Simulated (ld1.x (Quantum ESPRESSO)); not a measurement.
## Pseudopotential generation for Ta: PAW, LDA (PZ), non-relativistic.

* Element: tantalum
* Generator: ld1.x (Quantum ESPRESSO) 7.5
* Type: PAW
* Functional: LDA (PZ)
* Relativity: non-relativistic
* Frozen core: [Kr] 4d10 4f14
* Valence charge: 13
* Reference configuration: 5s2 5p6 5d3 6s2 6p0
* Partial waves: 5s (bound): rcut 1.60, rcutus 2.10 bohr; 6s (bound): rcut 1.60, rcutus 2.10 bohr; 5p (bound): rcut 1.75, rcutus 2.00 bohr; 6p (bound, empty): rcut 1.75, rcutus 2.00 bohr; 5d (bound): rcut 1.70, rcutus 2.05 bohr; 5d channel at 0.2 Ry: rcut 1.70, rcutus 2.05 bohr
* Local potential: all-electron potential smoothed inside 2.10 bohr (lloc = -1)
* Core correction: Bessel-smoothed model core inside 1.60 bohr
* Augmentation charge: PSQ, inside the norm-conserving radii

All-electron outer shells of the reference configuration (LDA (PZ), non-relativistic, ld1.x):

| shell | level (eV) | outermost node (bohr) | outermost maximum (bohr) |
| --- | --- | --- | --- |
| 4d | -224.92 | 0.22 | 0.47 |
| 5s | -60.50 | 0.59 | 1.07 |
| 5p | -37.45 | 0.61 | 1.17 |
| 4f | -32.63 | – | 0.43 |
| 5d | -4.96 | 0.65 | 1.54 |
| 6s | -4.76 | 1.45 | 3.03 |
| 6p | -1.60 | 1.65 | 3.99 |

(1) Is a potential produced?

Results:

(1) No. ld1.x (Quantum ESPRESSO) 7.5 stopped with "new_paw_hamiltonian: negative rho": the spherical valence density built from the smooth waves and the augmentation charge turned negative at some radius.

The run behind this lasted 0.11 s of wall time on one thread (processor not recorded).
